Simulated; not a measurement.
`C[CH2][AlH][SiH3]` + `COB(O)Br` → `OB(Br)O[SiH3]` + `C[CH2][AlH][CH3]`  (redistribution)

Calculated with an electronic-structure code (gas phase, PBE0-D4/def2-TZVP geometries, no zero-point term in ΔE). CBS: MP2 limit from def2 TZ/QZ plus the TZ coupled-cluster correction, frozen cores. For Br outer-core shells are correlated without core-valence functions, which leaves a few kJ/mol of doubt a bond. Scalar relativity is left out up to krypton. One conformer a species, not always the lowest.

```
            species  MP2/def2-QZVPP energy (Eh)
`C[CH2][AlH][SiH3]`                  -612.47839
         `COB(O)Br`                 -2788.71151
    `OB(Br)O[SiH3]`                 -3039.78187
 `C[CH2][AlH][CH3]`                  -361.48199
```

Q: Work out ΔE.

A: ΔE = (-3039.78187) + (-361.48199) − (-612.47839) − (-2788.71151) = -0.07396 Eh = -194.2 kJ/mol. CCSD(T)/CBS gives -179.7 kJ/mol.

Largest T1 diagnostic among the species: 0.011.

From PBE to PBE0 (25 % exact exchange), in def2-TZVPP and without D4, ΔE moves by −8.2 kJ/mol.

Wall times of runs on species here: PBE0-D4/def2-TZVP vibrational analysis (3 runs), 67 s to 2.1 min each. They ran on 2 to 4 threads of various AMD EPYC, Arm Neoverse and Intel Xeon processors, plus one NVIDIA H100 GPU for one of the runs. Shared hosts and GPUs; development build.
